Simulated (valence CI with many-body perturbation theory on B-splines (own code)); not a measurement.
Fm⁸⁵⁺: calculated level list

Level of theory: relativistic CI+MBPT: five valence electrons over a frozen Dirac-Fock core [Ne], radial functions for each j: 9 s, 9 p, 8 d, 6 f, 3 g, 1 h, with the one-electron correlation potential Σ1 (screened to all orders), the two-electron term Σ2, the three-electron term Σ3, Breit, model QED; selected single and double excitations, second order for the rest (own B-spline code, finite nucleus).

No measured spectrum was set against this ion. As an estimate, large intervals hold to a few tenths of a per cent, small ones and those within an open d or f shell to about a per cent. Among the levels kept, up to 620 cm⁻¹ of a level comes from second order outside the variational space, and about a tenth of that is noise between levels of different J, which matters for small intervals.

Levels 46 to 53 of 53, with energies above the lowest level, (3s^2 3p1/2^2 3p3/2) J=3/2. "Leading %" is the weight of the configuration and term that name the level; weights of strongly mixed levels are sums over their largest components and can fall short. In the jj column 3d3/2^4 stands for four electrons in 3d with j = 3/2.

```json
{"No.": "46", "Configuration": "3s3p³3d", "Term": "²P°", "J": "3/2", "E (× 10³ cm⁻¹)": "21009", "Leading %": "25", "Leading jj": "3s 3p1/2^2 3p3/2 3d5/2 (77 %)", "Second component": "10 % 3s3p³3d ⁴P°"}
{"No.": "47", "Configuration": "3s²3p3d²", "Term": "⁴G°", "J": "5/2", "E (× 10³ cm⁻¹)": "21038", "Leading %": "14", "Leading jj": "3s^2 3p1/2 3d3/2 3d5/2 (63 %)", "Second component": "12 % 3s²3p3d² ²F°"}
{"No.": "48", "Configuration": "3s²3p3d²", "Term": "⁴D°", "J": "3/2", "E (× 10³ cm⁻¹)": "21074", "Leading %": "43", "Leading jj": "3s^2 3p1/2 3d3/2 3d5/2 (96 %)", "Second component": "18 % 3s²3p3d² ²D°"}
{"No.": "49", "Configuration": "3s²3p3d²", "Term": "²H°", "J": "9/2", "E (× 10³ cm⁻¹)": "21107", "Leading %": "56", "Leading jj": "3s^2 3p1/2 3d3/2 3d5/2 (99 %)", "Second component": "31 % 3s²3p3d² ²G°"}
{"No.": "50", "Configuration": "3s²3p3d²", "Term": "⁴P°", "J": "1/2", "E (× 10³ cm⁻¹)": "21119", "Leading %": "44", "Leading jj": "3s^2 3p1/2 3d3/2 3d5/2 (89 %)", "Second component": "26 % 3s²3p3d² ⁴D°"}
{"No.": "51", "Configuration": "3s²3p3d²", "Term": "⁴D°", "J": "5/2", "E (× 10³ cm⁻¹)": "21608", "Leading %": "13", "Leading jj": "3s^2 3p1/2 3d3/2 3d5/2 (69 %)", "Second component": "13 % 3s²3p3d² ⁴F°"}
{"No.": "52", "Configuration": "3s²3p3d²", "Term": "²F°", "J": "7/2", "E (× 10³ cm⁻¹)": "21623", "Leading %": "41", "Leading jj": "3s^2 3p1/2 3d3/2 3d5/2 (81 %)", "Second component": "24 % 3s²3p3d² ²G°"}
{"No.": "53", "Configuration": "3s²3p3d²", "Term": "²P°", "J": "3/2", "E (× 10³ cm⁻¹)": "21713", "Leading %": "22", "Leading jj": "3s^2 3p1/2 3d3/2 3d5/2 (75 %)", "Second component": "17 % 3s²3p3d² ⁴D°"}
```

Timing: the calculation behind this needed 5 min on one thread of Arm Neoverse N1. The host was shared with other jobs, which can slow a run.
